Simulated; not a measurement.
Values are calculated unless marked as measured or tabulated.
Question: Species: Mc. Configuration: [Rn] 5f14 6d10 7s2 7p3 (a chosen configuration; the ground configuration is not known). Code: a radial shooting solver on a logarithmic mesh with Libxc functionals. Model: Dirac Kohn-Sham, PBEsol, spin-unpolarised, spherical densities, point nucleus; open shells fill j = l - 1/2 first. Some entries of the table are withheld. Estimate them.

| orbital | occ. | eigenvalue (Ry) | <r> (bohr) | r(max) (bohr) |
|---|---|---|---|---|
| 1s1/2 | 2 | -15297.48 | 0.009185 | 0.004773 |
| 2s1/2 | 2 | -3153.226 | 0.03776 | 0.03246 |
| 2p1/2 | 2 | -3053.286 | 0.02918 | 0.02079 |
| 2p3/2 | 4 | -2115.987 | 0.04326 | 0.03350 |
| 3s1/2 | 2 | -849.4468 | 0.1009 | 0.09431 |
| 3p1/2 | 2 | -806.0360 | 0.09339 | 0.08581 |
| 3p3/2 | 4 | -578.0253 | 0.1185 | 0.1103 |
| 3d3/2 | 4 | -519.4230 | 0.1008 | (1) |
| 3d5/2 | 6 | -482.2877 | 0.1075 | (2) |
| 4s1/2 | 2 | -246.0393 | 0.2170 | 0.2095 |
| 4p1/2 | 2 | -225.7175 | 0.2130 | 0.2043 |
| 4p3/2 | 4 | -160.1520 | 0.2585 | 0.2490 |
| 4d3/2 | 4 | (3) | 0.2495 | 0.2349 |
| 4d5/2 | 6 | (4) | 0.2612 | 0.2461 |
| 4f5/2 | 6 | -83.77848 | 0.2402 | 0.2002 |
| 4f7/2 | 8 | -80.76856 | 0.2456 | 0.2049 |
| 5s1/2 | 2 | -65.76655 | 0.4275 | 0.4162 |
| 5p1/2 | 2 | -56.78580 | 0.4346 | 0.4203 |
| 5p3/2 | 4 | -37.61699 | 0.5226 | 0.5033 |
| 5d3/2 | 4 | -25.40357 | 0.5491 | 0.5177 |
| 5d5/2 | 6 | -22.77652 | 0.5743 | 0.5402 |
| 6s1/2 | 2 | -12.87900 | 0.8592 | 0.8152 |
| 6p1/2 | 2 | (5) | 0.9131 | (6) |
| 5f5/2 | 6 | -8.24143 | 0.6507 | 0.5731 |
| 5f7/2 | 8 | -7.65885 | 0.6660 | 0.5850 |
| 6p3/2 | 4 | (7) | 1.138 | (8) |
| 6d3/2 | 4 | -1.64553 | 1.427 | 1.219 |
| 6d5/2 | 6 | -1.28667 | 1.533 | 1.292 |
| 7s1/2 | 2 | (9) | 2.070 | 1.811 |
| 7p1/2 | 2 | -0.54452 | 2.552 | 2.105 |
| 7p3/2 | 1 | -0.18595 | 3.817 | 2.962 |

Answer: 
(1) 3d3/2 r(max) (bohr): 0.08317
(2) 3d5/2 r(max) (bohr): 0.08901
(3) 4d3/2 eigenvalue (Ry): -131.4784
(4) 4d5/2 eigenvalue (Ry): -121.3384
(5) 6p1/2 eigenvalue (Ry): -9.57238
(6) 6p1/2 r(max) (bohr): 0.8539
(7) 6p3/2 eigenvalue (Ry): -5.29925
(8) 6p3/2 r(max) (bohr): 1.045
(9) 7s1/2 eigenvalue (Ry): -1.25690

Time and hardware: the calculation behind this took 0.33 s on one thread (processor not recorded).
